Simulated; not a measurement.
Correlation energies from several functionals, in hartree. Species: Fe8+ [Ar]; Po61+ [Ar] 3d5; Te4+ [Kr] 4d10 5s2; Zn2+ [Ar] 3d10; Hs+ [Rn] 5f14 6d5 7s2. Calculated with a radial shooting solver on a logarithmic mesh with Libxc functionals: non-relativistic Kohn-Sham, exchange-only LDA, spin-polarised, spherical densities, point nucleus. Every spin shell is full or empty, so the densities are truly spherical. Functionals are evaluated on that one density, not self-consistently.

| functional | Fe8+ | Po61+ | Te4+ | Zn2+ | Hs+ |
|---|---|---|---|---|---|
| PW92 | -1.7034 | -3.0121 | -4.7769 | -2.5707 | -11.616 |
| PZ | -1.7011 | -3.0055 | -4.7761 | -2.5663 | -11.627 |
| Chachiyo | -1.6791 | -2.9776 | -4.7172 | -2.5320 | -11.498 |
| LYP | -0.85014 | -1.2352 | -2.5128 | -1.3719 | -5.9381 |
| PW91 | -0.88882 | -1.4532 | -2.8625 | -1.4741 | -7.5046 |
| revTPSS | -0.81664 | -1.2474 | -2.6745 | -1.3796 | -7.0619 |
| SCAN | -0.78552 | -1.2386 | -2.6398 | -1.3639 | -7.0921 |
| r2SCAN | -0.79368 | -1.2498 | -2.6553 | -1.3711 | -7.0929 |

Run times: 5 timed runs behind this needed 0.15 to 0.44 s of wall time each (median 0.22 s), on one thread (processor not recorded).
